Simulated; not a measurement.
Reaction (substitution at a C–Ga bond): `C#[C][Ga]([Cl])[Cl]` + `N[SiH3]` → `C#CN[SiH3]` + `[Cl][GaH][Cl]`

Computed with an electronic-structure code on PBE0-D4/def2-TZVP structures; ΔE is electronic, products minus reactants. CCSD(T)/CBS adds triple-zeta CCSD(T) − MP2 to the extrapolated MP2 energy (def2 sets, frozen cores). This one scheme is used for every species. DFT in def2-TZVPP. B3LYP here is the variant with VWN-RPA as its local correlation; programs differ in this. For Ga outer-core shells are correlated without core-valence functions, which leaves a few kJ/mol of doubt a bond. Scalar relativity is left out up to krypton.

Task: Is it downhill or uphill in electronic energy at CCSD(T)/CBS, and by how much? (Best estimate.)

Result: Computed: Uphill: ΔE = +20.7 kcal/mol.

Task: What do these levels give: BLYP-D4, r2SCAN, B3LYP, r2SCAN0, CAM-B3LYP, CCSD/def2-TZVPP? (Estimate.)

Result: the program gave: BLYP-D4 15.2, r2SCAN 16.5, B3LYP 15.7, r2SCAN0 16.7, CAM-B3LYP 15.8, CCSD/def2-TZVPP 21.0 kcal/mol.

Largest T1 diagnostic among the species: 0.012.

At CCSD(T), def2-SVP lies −3.7 kcal/mol from the extrapolated value and def2-TZVPP +0.6 kcal/mol. Leaving LDA and LC-ωPBE aside and taking each functional with its dispersion term where it has one, the values, not all of them listed here, spread over 4.2 kcal/mol, from PBE-D4 to B2PLYP. LDA lies −3.7 kcal/mol from PBE without D4.

Wall times of runs on species here (4 to 9 atoms): BLYP-D4/def2-TZVPP single point (4 runs), 0.5 to 2.3 s each; PBE-D4/def2-TZVPP single point (4 runs), 0.65 to 2.7 s each; PBE0-D4/def2-TZVP relaxation (4 runs), 4 to 21 s each; PBE0-D4/def2-TZVP vibrational analysis (4 runs), 15 to 92 s each. They ran on 2 to 4 threads of AMD EPYC 7B13 or Arm Neoverse V2 (where recorded). Some hosts were shared, and the program was a development build.
